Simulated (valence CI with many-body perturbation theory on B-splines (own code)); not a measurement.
**Questions on Md LI**

Method: valence CI with perturbative core correlation (CI+MBPT): five valence electrons over a frozen Dirac-Fock core [Kr] 4d10, radial functions for each j: 7 s, 7 p, 7 d, 7 f, 4 g, 2 h, with the one-electron correlation potential Σ1, the two-electron term Σ2, the three-electron term Σ3, Breit, model QED; selected CI, second order for the rest, scaled by the run's own slope (own B-spline code, finite nucleus).

No measured spectrum was set against this ion. As an estimate, large intervals hold to a few tenths of a per cent, small ones and those within an open d or f shell to about a per cent. Among the levels kept, up to 930 cm⁻¹ of a level comes from second order outside the variational space, and about a tenth of that is noise between levels of different J, which matters for small intervals. Only levels of the ground parity were solved; by the run's estimate the other parity begins above the list, which can be wrong where configurations are misplaced.

Levels are named by their leading jj configuration (3d3/2^4 stands for four electrons in 3d with j = 3/2), which in mixed levels can hold well under half, so a name can repeat and another be missing.

Rates and lifetimes use the calculated energies. Strong lines usually hold to 10 to 20 %, long lifetimes can be off by a factor of two.

Task: What is the ground level?

Result: (4f5/2^5) J=5/2, composition 35 % 4f5 4G° + 21 % 4f5 2F° + 17 % 4f5 6H°, g = 0.751.

Task: Name the longest-lived excited levels whose lifetime is computed, and their main decay.

Result: (4f5/2^3 4f7/2^2) J=21/2 at 411740 cm⁻¹ lives 31.2 s, mostly by M1 to (4f5/2^3 4f7/2^2) J=19/2; (4f5/2^4 4f7/2) J=11/2 at 220650 cm⁻¹ lives 24.9 ms, mostly by M1 to (4f5/2^4 4f7/2) J=9/2. The lifetime of (4f5/2^4 4f7/2) J=15/2 is too uncertain to give, and may be longer.

Task: What is the ionisation energy?

Result: 2742.3 eV; NIST lists 2680 ± 140 eV (theoretical).

Task: How well does LS coupling describe the low levels?

Result: Among the lowest 20 levels the leading LS term, summed over configurations, holds 30 % on average. For single configurations the figures are 30 % in LS and 92 % in jj coupling. Terms mix most in the J = 9/2 level at 261890 cm⁻¹, where the leading one holds 17 %.

Timing: the run behind this took 4.9 min on one thread of Intel Xeon at 2.3 GHz. The host was shared with other jobs, which can slow a run.
